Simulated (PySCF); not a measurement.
Work out the structure from these simulated measurements.

Formula: CH11NOSi3.

| Quantity | Value |
| --- | --- |
| Rotational structure | rotational constants A, B, C: 3.381, 0.821, 0.762 GHz [GFN2-xTB] |
| Triplet | lowest triplet excitation (Tamm–Dancoff): 5.04 eV [TDA PBE0/def2-SVPD] |
| UV, strongest line | among the 6 lowest singlet transitions: S6 at 6.72 eV (185 nm, f = 0.024) [TDDFT PBE0/def2-SVPD] |
| NMR, other nuclei | isotropic shieldings of nuclei other than C and H, by class: 262 (1 N), 350 (1 O), 373 (1 Si), 384 (1 Si), 394 (1 Si) ppm [GIAO PBE0/pcSseg-1] |
| Polarisability | 103.7 au [PBE0/def2-SVPD] |
| 1H NMR | chemical shifts (computed TMS as zero) by class: 5.66 (1 H), 5.66 (1 H), 5.49 (1 H), 5.11 (3 H), 0.14 (3 H), 0.06 (2 H) ppm [GIAO PBE0/pcSseg-1] |
| 13C NMR | chemical shifts (computed TMS as zero) by class: -3.3 (1 C) ppm [GIAO PBE0/pcSseg-1] |
| UV, first state | lowest singlet excitation: 5.54 eV (224 nm, f = 0.013) [TDDFT PBE0/def2-SVPD] |
| Dipole | 1.36 D [PBE0/def2-SVPD] |

Gas-phase values; electronic properties from PySCF, density fitting. Levels stand in brackets. NMR shifts are as computed; neighbouring signals can stand in another order in a measured spectrum. Geometry: GFN2-xTB, one conformer, isolated molecule. NMR values are class means; diastereotopic atoms form classes of their own.

Q: Propose a structure and show how it fits.

A: Numbering: `[CH3:1][Si@@H:2]([NH2:3])[SiH2:4][O:5][SiH3:6]`. Its formula, CH11NOSi3, gives 0 degrees of unsaturation, so no ring and no π bond. The one carbon: Si-methyl carbon [C1] (-3.3 ppm). Hydrogen classes from least to most shielded: 1 H on an SiH silicon, Si2 (5.66 ppm), 1 H on an oxygen-bound silicon, Si4 (5.66 ppm), 1 H on an oxygen-bound silicon, Si4 (5.49 ppm), 3 H on an oxygen-bound silicon, Si6 (5.11 ppm), 3 H on an Si-methyl carbon, C1 (0.14 ppm, a mean of values up to 0.5 ppm apart in this geometry), 2 H on a silicon-bound nitrogen, N3 (0.06 ppm). The other shieldings belong to: 262 ppm, silicon-bound nitrogen [N3]; 350 ppm, siloxane oxygen [O5]; 373 ppm, oxygen-bound silicon [Si4]; 384 ppm, SiH silicon [Si2]; 394 ppm, oxygen-bound silicon [Si6]. S1 is mainly HOMO→LUMO (weight 0.97); the largest Löwdin shares of the orbital it empties are 0.46 on the silicon-bound nitrogen, 0.16 on the SiH silicon, 0.10 on an Si–H hydrogen and 0.08 on an oxygen-bound silicon, of the orbital it fills 0.27 on an oxygen-bound silicon, 0.17 on the SiH silicon, 0.10 on an oxygen-bound silicon and 0.08 on the siloxane oxygen. The optimised geometry has point group C1 and is an asymmetric top. Structure: `O([SiH2][Si@@H](C)N)[SiH3]`. Computed isomers that give other values at the same levels: `C[Si@](O)([SiH3])[SiH2]N` (13C chemical shifts (computed TMS as zero) by class: 6.7 (1 C) ppm); `C[SiH2][Si@@H](N)O[SiH3]` (13C chemical shifts (computed TMS as zero) by class: -10.8 (1 C) ppm); `CN[Si@@H]([SiH3])[SiH2]O` (13C chemical shifts (computed TMS as zero) by class: 35.8 (1 C) ppm). The assignments are read from this structure; whether some other isomer fits the data as well wasn't checked. The mirror image fits equally.

The values belong to the conformer `[CH3:1][Si@@H:2]([NH2:3])[SiH2:4][O:5][SiH3:6]`: C1–Si2–Si4–O5 160°, Si2–Si4–O5–Si6 -49°, H–N3–Si2–C1 -46°, H–N3–Si2–C1 173°.

Wall-clock times with 17 atoms in the input: TDDFT PBE0/def2-SVPD, 32 s; PBE0/pcSseg-1 NMR shielding (4 runs), 23 to 78 s each. They ran on one thread of various Arm Neoverse processors (where recorded). This isn't a like-for-like benchmark. Some hosts were shared, so the times are rough.
